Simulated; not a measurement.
Valence configurations of the nobelium ion No+ (all share [Rn]). Method: scalar-relativistic Kohn-Sham, r2SCAN, spin-polarised, spherical densities, finite nucleus; open shells are filled with parallel spins first (spin-orbit coupling, left out, can overturn this in heavy ions); meta-GGA in the generalised Kohn-Sham scheme; Fermi nuclear charge, rms radius 5.9 fm (estimated from 0.836 A^(1/3) + 0.57 fm); computed with a radial shooting solver on a logarithmic mesh with Libxc functionals. Energies are relative to 5f14 7s1; eigenvalues in eV for spin up.

| valence | E (eV) | moment (Bohr magnetons) | e(5f) | e(6d) | e(7p) | e(7s) |
|---|---|---|---|---|---|---|
| 5f14 7s1 | 0.000 | 1 | -12.951 | - | - | -10.226 |
| 5f14 6d1 | 3.924 | 1 | -12.168 | -5.620 | - | - |
| 5f13.5 7s1 7p0.5 | 4.529 | 2 | -17.235 | - | -6.404 | -11.699 |
| 5f14 7p1 | 4.656 | 1 | -14.841 | - | -6.356 | - |
| 5f13 7s2 | 5.961 | 1 | -19.876 | - | - | -11.416 |
| 5f13 6d1 7s1 | 8.295 | 3 | -18.462 | -7.868 | - | -11.510 |
| 5f13 7s1.5 7p0.5 | 8.492 | 2 | -20.799 | - | -6.709 | -12.315 |
| 5f13 7s1 7p1 | 10.466 | 3 | -21.577 | - | -7.333 | -13.055 |
| 5f12 6d1 7s2 | 18.363 | 3 | -25.537 | -9.963 | - | -12.544 |
| 5f11 6d1 7s2 7p1 | 38.895 | 5 | -34.718 | -13.852 | -8.195 | -15.225 |

NIST lists [Rn] 5f14 7s1 as the ground configuration; this level of theory agrees among the configurations tried. The energies are those of spherical high-spin densities, not of single terms.

Run times: 10 timed runs behind this took 0.43 to 0.47 s of wall time each (median 0.46 s), on one thread (processor not recorded).
